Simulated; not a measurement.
All-electron atom: Rg in [Hg] 5f14 6p5 6d10 7s1 7p1 (a chosen configuration; the ground configuration is not known). Method: scalar-relativistic Kohn-Sham, BLYP, spin-unpolarised, spherical densities, finite nucleus; Fermi nuclear charge, rms radius 6.05 fm (estimated from 0.836 A^(1/3) + 0.57 fm); computed with a radial shooting solver on a logarithmic mesh with Libxc functionals.

Local quantities along the radius. ELF = 1/(1 + alpha^2) is the electron localisation function; alpha = (tau - tau_W)/tau_unif compares the Pauli kinetic energy density with that of the uniform gas. tau is taken from the large components.

r (bohr)	ELF	alpha
0.0007405	1.000	0.01423
0.001028	1.000	0.01844
0.001427	0.999	0.02510
0.001997	0.999	0.03681
0.002772	0.997	0.05826
0.003848	0.990	0.1028
0.005385	0.958	0.2103
0.007475	0.815	0.4758
0.01038	0.482	1.036
0.0144	0.335	1.407
0.02016	0.541	0.9214
0.02798	0.747	0.5824
0.03884	0.652	0.7313
0.05392	0.356	1.345
0.07546	0.555	0.8947
0.1047	0.672	0.6982
0.1454	0.345	1.377
0.2019	0.613	0.7947
0.2825	0.608	0.8022
0.3921	0.309	1.497
0.5443	0.653	0.7291
0.7617	0.481	1.038
1.057	0.460	1.083
1.468	0.523	0.9542
2.038	0.428	1.157
2.851	0.263	1.675
3.958	0.107	2.889
5.495	0.068	3.707
7.628	0.039	4.938
10.67	0.005	14.25
14.82	0.000	86.20

On this mesh the ELF has minima near r = 0.014, 0.054, 0.15, 0.39, 0.89 bohr, which separate the shells, and maxima near 0.028 (0.75), 0.089 (0.68), 0.24 (0.70), 0.54 (0.65), 1.5 (0.52).

Self-consistent cycle (total energy in hartree, residual of the potential): 1: -45780.95988, 2e+01; 2: -45784.78108, 1e+01; 3: -45781.77869, 2e+00; 4: -45780.66855, 2e-01; 5: -45780.66708, 3e-02; 6: -45780.67408, 8e-03; 7: -45780.67496, 1e-03; 8: -45780.67495, 6e-04; 9: -45780.67497, 2e-04; 10: -45780.67498, 4e-05; 11: -45780.67498, 2e-05; 12: -45780.67498, 9e-08; 13: -45780.67498, 5e-08; 14: -45780.67498, 9e-09.

Run time: the calculation behind this needed 0.26 s on one thread (processor not recorded).
